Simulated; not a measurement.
A set of 12 reactions (atomization), with CCSD(T)/CBS values in kJ/mol:

| reaction | ΔE |
| --- | --- |
| `[O]B(F)F`• → B• + 2 F• + O• | 1798.7 |
| `O=C[SiH](O)[SnH3]` → C• + 6 H• + 2 O• + Si• + Sn• | 3657.5 |
| `Nc1cccc(O)c1` → 6 C• + 7 H• + N• + O• | 6863.1 |
| `FCN[SiH2][SiH3]` → C• + F• + 8 H• + N• + 2 Si• | 4309.7 |
| `C[NH][GeH]([F])[O]C` → 2 C• + F• + Ge• + 8 H• + N• + O• | 5117.1 |
| `CC(C)(C)[O][AlH2]` → Al• + 4 C• + 11 H• + O• | 6448.7 |
| `FC[SiH]1[SiH2][Se]1` → C• + F• + 5 H• + Se• + 2 Si• | 3283.3 |
| `B[Si]1(O)CN1` → B• + C• + 6 H• + N• + O• + Si• | 3976.7 |
| `C=COCCO` → 4 C• + 8 H• + 2 O• | 5642.3 |
| `[SiH3]OB(Cl)Cl` → B• + 2 Cl• + 3 H• + O• + Si• | 2902.1 |
| `BCOC(F)F` → B• + 2 C• + 2 F• + 5 H• + O• | 4188.0 |
| `CC[O][GeH3]` → 2 C• + Ge• + 8 H• + O• | 4187.6 |

Isolated molecules relaxed with PBE0-D4/def2-TZVP; ΔE leaves out vibrations. CCSD(T)/CBS is the MP2 limit (def2-TZVPP, def2-QZVPP) plus CCSD(T) − MP2 in def2-TZVPP, frozen cores. Small cases extrapolate CCSD(T) itself. DFT in def2-TZVPP. No spin–orbit coupling; open shells (•) take unrestricted orbitals. Spin–orbit coupling would lower the free atoms: a little for Al, B, C, Cl, F, O, Si; clearly for Ge, Se; strongly for Sn. def2 core potentials past Kr. For Ge, Se, Sn outer-core shells are correlated without core-valence functions, so the limit isn't a true one: a few kJ/mol of doubt a bond, and 10 to 20 or more in all where bonds break to atoms. Scalar relativity is left out up to krypton. Each species was taken in one conformer, which may not be the lowest.

Give the mean, mean absolute and largest difference (level minus CCSD(T)/CBS, kJ/mol) for: PBE-D4, r2SCAN-D4, PBE0-D4, ωB97M-V, B2PLYP, PBE, PBE0, MP2/def2-TZVPP, CCSD/def2-TZVPP, CCSD(T)/def2-TZVPP, MP2/def2-QZVPP, HF/CBS(def2), MP2/CBS(def2), CCSD/CBS(def2). (Estimate.)

Computed: 
```
             level     mean  mean absolute  largest
            PBE-D4     92.2           92.2    308.6
         r2SCAN-D4     15.6           23.7     73.1
           PBE0-D4      5.2           31.3    134.8
           ωB97M-V     10.0           19.4     48.6
            B2PLYP    -48.1           48.1    -75.6
               PBE     68.1           68.1    270.3
              PBE0    -15.2           38.1    102.6
    MP2/def2-TZVPP    -33.9           49.0   -100.5
   CCSD/def2-TZVPP   -181.9          181.9   -321.6
CCSD(T)/def2-TZVPP   -114.0          114.0   -183.1
    MP2/def2-QZVPP     33.6           41.9    131.1
      HF/CBS(def2)  -1202.7         1202.7  -1954.2
     MP2/CBS(def2)     80.0           80.0    206.3
    CCSD/CBS(def2)    -68.2           68.2   -138.5
```

The largest T1 diagnostic in the set is 0.018, for Al• (customary mark 0.045).

CCSD(T)/CBS is a level of theory with its own doubt, and the functionals carry their triple-zeta basis error, so these figures describe this set and don't rank the functionals.

Wall times of runs on species here (4 to 17 atoms): PBE-D4/def2-TZVPP single point (12 runs), 1.8 to 8 s each on 2 to 4 threads, plus one NVIDIA H100 GPU for 4 of the runs; r2SCAN-D4/def2-TZVPP single point (12 runs), 2.2 to 15 s each on 2 to 4 threads, plus one NVIDIA H100 GPU for 4 of the runs; B97M-V/def2-TZVPP single point (7 runs), 4.9 to 13 s each on 2 to 4 threads, plus one NVIDIA H100 GPU for 2 of the runs; wB97M-V/def2-TZVPP single point (12 runs), 2.9 to 18 s each on 2 to 4 threads, plus one NVIDIA H100 GPU for 4 of the runs; PBE0-D4/def2-TZVP relaxation (12 runs), 9 s to 2.8 min each on 2 to 4 threads, plus one NVIDIA H100 GPU for 4 of the runs; PBE0-D4/def2-TZVP vibrational analysis (6 runs), 23 s to 3.2 min each on 2 to 4 threads, plus one NVIDIA H100 GPU for one of the runs. They ran on various AMD EPYC and Arm Neoverse processors (where recorded). Some hosts and some GPUs were shared with other jobs. The program was a development build.
